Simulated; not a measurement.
Geometry (Å), basis def2-TZVP:
```xyz
3

Y      1.11933     0.33080     0.29187
Br    -0.71557     1.32572    -1.27116
Br    -0.45282    -1.61189     1.03631
```

Output of a run of the program:

```
Functional definition: B3LYP
integrals: 0.07 GiB planned
1193 factors; their error is unknown
mean field: 0.65 GiB planned
mean field evaluation 1: about -141126.9876 eV, gradient 4.3e1 eV
mean field evaluation 2: about -140858.5847 eV, gradient 3.1e2 eV
mean field evaluation 4: about -141133.1105 eV, gradient 1.1e1 eV
mean field evaluation 8: about -141134.2675 eV, gradient 4.4e-1 eV
mean field evaluation 16: about -141134.2677 eV, gradient 1.1e-5 eV
mean field -141134.26767066 eV, -5186.5886726541 hartree, gradient 1.1e-5 eV, S^2 0.000000; 0 other end points of the search recorded, 0 dependent functions left out
the calculation of the forces begins
reference -141134.26791612 eV, -5186.5886816748 hartree; 40, 40 occupied and 96, 96 virtual orbitals, 1193 factors
relax step   1: F+E_penalty+E_count = -141134.51711241 eV  Δ(F+E_penalty+E_count) = +0.000e0 eV  max|allowed force component| = 2.174e0 eV/Å  Δτ_max = 0.0000 Å  (31 SCF iters, accepted)
these checks for a lower state are left out or cut short: starts, cluster_reference, orbital_swaps, neighbouring_geometries, increment
integrals: 0.07 GiB planned
1193 factors; their error is unknown
mean field: 0.65 GiB planned
mean field -141134.50467462 eV, -5186.5973823890 hartree, gradient 1.5e-5 eV, S^2 0.000000; 0 other end points of the search recorded, 0 dependent functions left out
the calculation of the forces begins
reference -141134.50491763 eV, -5186.5973913196 hartree; 40, 40 occupied and 96, 96 virtual orbitals, 1193 factors
relax step   2: F+E_penalty+E_count = -141134.75173149 eV  Δ(F+E_penalty+E_count) = -2.346e-1 eV  max|allowed force component| = 8.134e-1 eV/Å  Δτ_max = 0.1947 Å  (36 SCF iters, accepted)
these checks for a lower state are left out or cut short: starts, cluster_reference, orbital_swaps, neighbouring_geometries, increment
integrals: 0.07 GiB planned
1193 factors; their error is unknown
mean field: 0.65 GiB planned
mean field evaluation 32: about -141134.5625 eV, gradient 1.0e-3 eV
mean field -141134.56245529 eV, -5186.5995057896 hartree, gradient 4.6e-6 eV, S^2 0.000000; 0 other end points of the search recorded, 0 dependent functions left out
the calculation of the forces begins
reference -141134.56269956 eV, -5186.5995147664 hartree; 40, 40 occupied and 96, 96 virtual orbitals, 1193 factors
relax step   3: F+E_penalty+E_count = -141134.80496175 eV  Δ(F+E_penalty+E_count) = -5.323e-2 eV  max|allowed force component| = 2.701e-1 eV/Å  Δτ_max = 0.0609 Å  (33 SCF iters, accepted)
these checks for a lower state are left out or cut short: starts, cluster_reference, orbital_swaps, neighbouring_geometries, increment
integrals: 0.07 GiB planned
1193 factors; their error is unknown
mean field: 0.64 GiB planned
mean field -141134.58738062 eV, -5186.6004217786 hartree, gradient 1.3e-5 eV, S^2 0.000000; 0 other end points of the search recorded, 0 dependent functions left out
the calculation of the forces begins
reference -141134.58762596 eV, -5186.6004307944 hartree; 40, 40 occupied and 96, 96 virtual orbitals, 1193 factors
relax step   4: F+E_penalty+E_count = -141134.82359970 eV  Δ(F+E_penalty+E_count) = -1.864e-2 eV  max|allowed force component| = 3.986e-2 eV/Å  Δτ_max = 0.0918 Å  (32 SCF iters, accepted)
these checks for a lower state are left out or cut short: starts, cluster_reference, orbital_swaps, neighbouring_geometries, increment
integrals: 0.07 GiB planned
1193 factors; their error is unknown
mean field: 0.64 GiB planned
mean field -141134.58804618 eV, -5186.6004462374 hartree, gradient 1.5e-5 eV, S^2 0.000000; 0 other end points of the search recorded, 0 dependent functions left out
the calculation of the forces begins
reference -141134.58829151 eV, -5186.6004552533 hartree; 40, 40 occupied and 96, 96 virtual orbitals, 1193 factors
relax step   5: F+E_penalty+E_count = -141134.82379577 eV  Δ(F+E_penalty+E_count) = -1.961e-4 eV  max|allowed force component| = 6.285e-3 eV/Å  Δτ_max = 0.0081 Å  (33 SCF iters, accepted)
these checks for a lower state are left out or cut short: starts, cluster_reference, orbital_swaps, neighbouring_geometries, increment
integrals: 0.07 GiB planned
1193 factors; their error is unknown
mean field: 0.65 GiB planned
mean field -141134.58812847 eV, -5186.6004492615 hartree, gradient 1.5e-5 eV, S^2 0.000000; 0 other end points of the search recorded, 0 dependent functions left out
the calculation of the forces begins
reference -141134.58837381 eV, -5186.6004582774 hartree; 40, 40 occupied and 96, 96 virtual orbitals, 1193 factors
relax step   6: F+E_penalty+E_count = -141134.82380035 eV  Δ(F+E_penalty+E_count) = -4.576e-6 eV  max|allowed force component| = 7.671e-5 eV/Å  Δτ_max = 0.0014 Å  (35 SCF iters, accepted)
integrals: 0.07 GiB planned
1193 factors; their error is unknown
mean field: 0.65 GiB planned
mean field evaluation 64: about -141134.5881 eV, gradient 9.7e-4 eV
mean field -141134.58812847 eV, -5186.6004492615 hartree, gradient 1.5e-5 eV, S^2 0.000000; 1 other end points of the search recorded, 0 dependent functions left out
the calculation of the forces begins
reference -141134.58837381 eV, -5186.6004582774 hartree; 40, 40 occupied and 96, 96 virtual orbitals, 1193 factors
Total energy: -141134.82404568 eV, -5186.6091190592 hartree
Atom 0 at     0.863836     0.259725     0.230490 Å, force    -0.000077    -0.000021    -0.000018 eV/Å
Atom 1 at    -0.602218     1.522195    -1.366882 Å, force     0.000038     0.000012     0.000008 eV/Å
Atom 2 at    -0.310677    -1.737280     1.193418 Å, force     0.000038     0.000010     0.000010 eV/Å
Dipole moment:     1.525332     0.424307     0.366489 e Å
```

Question: Write an input that produces this run.

Answer: One answer among several that fit: 
Input:
```yaml
crystal:
  periodic: [false, false, false]
  atoms:
    - {symbol: Y, position_ang: [1.11933045, 0.33080184, 0.29187362]}
    - {symbol: Br, position_ang: [-0.71556861, 1.32572467, -1.27116199]}
    - {symbol: Br, position_ang: [-0.45282103, -1.61188680, 1.03631447]}
basis:
  gaussian:
    orbitals: def2-TZVP
hamiltonian:
  xc: b3lyp
  dispersion: d3bj
total_charge: 1
relax: {f_tol: 0.002, max_steps: 150}
```
